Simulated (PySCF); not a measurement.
BH5O, neutral, multiplicity 1. Atoms are numbered in the order given.

```xyz
7

B      0.9560    -0.0170     0.0000
H      1.2314     0.5525     1.0188
H      1.1387    -1.2077     0.0000
H      1.2314     0.5525    -1.0188
O     -0.7683     0.1095     0.0000
H     -1.1174    -0.3441     0.7785
H     -1.1174    -0.3441    -0.7785
```
Charge 0, spin multiplicity 1.

Coordinates come from a B3LYP-D3(BJ)/def2-TZVP optimisation.

Vertical ionisation energy (IE) and electron affinity (EA) in eV. Rows of orbital energies are one-electron estimates. Where ΔSCF, EOM or ADC give a negative EA the extra electron is unbound and the value depends on the basis.

```csv
level,IE,EA
"−ε(HOMO), −ε(LUMO), B3LYP/def2-TZVPD (PySCF)",…,…
"−ε(HOMO), −ε(LUMO), HF/def2-TZVPD (PySCF)",11.81,-0.95
```

Fill in the missing entries. (An estimate is asked for; the answer gives what the named calculation found.)


- −ε(HOMO), −ε(LUMO), B3LYP/def2-TZVPD (PySCF), IE: 8.05
- −ε(HOMO), −ε(LUMO), B3LYP/def2-TZVPD (PySCF), EA: 1.22
